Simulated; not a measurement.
Gas-phase electronic energies from the program, PBE0-D4/def2-TZVP geometries. CCSD(T)/CBS adds triple-zeta CCSD(T) − MP2 to the extrapolated MP2 energy (def2 sets, frozen cores). DFT in def2-TZVPP. B3LYP here is the variant with VWN-RPA as its local correlation; programs differ in this. For Ge outer-core shells are correlated without core-valence functions, which leaves a few kJ/mol of doubt a bond. Scalar relativity is left out up to krypton. One conformer a species, not always the lowest.

Reaction (redistribution): `[OH][GeH2][NH]CF` + `C[SiH](O)O[SiH3]` → `C[SiH](O)[O][GeH2][OH]` + `FCN[SiH3]`

`[OH][GeH2][NH]CF`:

```xyz
11

O     0.775   -2.060    0.496
Ge    0.059   -0.600    1.212
N     0.332    0.882    0.148
C    -0.433    1.017   -1.018
F    -0.198   -0.023   -1.949
H     0.548   -2.131   -0.436
H    -1.469   -0.731    1.323
H     0.794   -0.414    2.540
H     1.297    1.152    0.021
H    -0.204    1.945   -1.546
H    -1.500    0.963   -0.790
```

`C[SiH](O)O[SiH3]`:

```xyz
13

C    -0.454    1.406   -1.231
Si   -0.396    0.824    0.522
O     1.000    1.416    1.159
O    -0.431   -0.811    0.601
Si    0.348   -2.183    0.176
H    -0.467    2.498   -1.274
H    -1.349    1.032   -1.735
H     0.422    1.056   -1.783
H    -1.560    1.279    1.324
H     1.142    1.311    2.100
H     0.921   -2.060   -1.192
H    -0.625   -3.302    0.202
H     1.449   -2.466    1.133
```

`C[SiH](O)[O][GeH2][OH]`:

Cartesian coordinates in Å:
```
C 1.683 -0.367 -1.086
Si -0.077 -0.832 -0.763
O -1.010 0.392 -1.393
O -0.380 -0.980 0.836
Ge -0.772 0.331 1.972
O -0.348 1.865 1.197
H 2.363 -1.097 -0.641
H 1.885 -0.313 -2.158
H 1.896 0.611 -0.645
H -0.466 -2.116 -1.403
H -1.890 0.155 -1.689
H -2.281 0.236 2.255
H 0.120 0.201 3.207
H -0.723 1.913 0.310
```

`FCN[SiH3]`:

Z-matrix (Å, degrees):
```
C
N 1 1.404
F 1 1.402 2 112.9
H 1 1.093 2 110.2 3 118.4
H 1 1.093 2 111.3 3 -118.9
Si 2 1.733 1 123.3 3 -76.7
H 2 1.009 1 113.7 3 77.8
H 6 1.488 2 115.0 1 78.5
H 6 1.485 2 107.5 1 -161.0
H 6 1.485 2 106.5 1 -41.8
```

Task: Is it downhill or uphill in electronic energy at CCSD(T)/CBS, and by how much? (Estimate.)

Result: The calculation gave: Uphill: ΔE = +5.7 kcal/mol.

Task: What do these levels give: ωB97M-V, B2PLYP, PBE, PBE0, B3LYP, HF/def2-TZVPP, SCS-MP2/def2-TZVPP, CCSD/def2-TZVPP, MP2/def2-QZVPP, SCS-MP2/def2-QZVPP, HF/CBS(def2), CCSD/CBS(def2)? (Best estimate.)

Result: the program gave: ωB97M-V 4.7, B2PLYP 5.5, PBE 4.7, PBE0 4.9, B3LYP 5.8, HF/def2-TZVPP 6.7, SCS-MP2/def2-TZVPP 5.5, CCSD/def2-TZVPP 5.5, MP2/def2-QZVPP 5.6, SCS-MP2/def2-QZVPP 5.8, HF/CBS(def2) 6.8, CCSD/CBS(def2) 6.0 kcal/mol.

Largest T1 diagnostic among the species: 0.012.

In def2-TZVPP, CCSD(T) changes the Hartree–Fock value by −1.6 kcal/mol (the triples alone add −0.4 kcal/mol) and MP2 changes it by −1.4 kcal/mol. The D4 term adds −0.8 kcal/mol with B3LYP and −0.4 kcal/mol with PBE0; it sums over pairs of atoms, weighted by their polarisabilities, and B3LYP, whose exchange is more repulsive, gets the larger term.

Wall-clock times of runs on species here (10 to 14 atoms): PBE0-D4/def2-TZVPP single point (4 runs), 1.9 to 3.7 s each on 2 to 4 threads, plus one NVIDIA H100 GPU for 2 of the runs; wB97M-V/def2-TZVPP single point (4 runs), 3.6 to 14 s each on 2 to 4 threads, plus one NVIDIA H100 GPU for 2 of the runs; B97M-V/def2-TZVPP single point (2 runs), 12 s each on 2 to 4 threads; PBE0-D4/def2-TZVP relaxation (4 runs), 35 to 62 s each on 2 to 4 threads, plus one NVIDIA H100 GPU for 2 of the runs; CCSD(T)/def2-TZVPP single point (4 runs), 6.5 s to 5.4 min each on 2 to 4 threads, plus one NVIDIA H100 GPU for 2 of the runs; PBE0-D4/def2-TZVP vibrational analysis (2 runs), 2.4 to 3.1 min each on 2 to 4 threads. They ran on AMD EPYC 7R13 or Arm Neoverse V1. The hosts and some GPUs were shared, and the program was a development build.
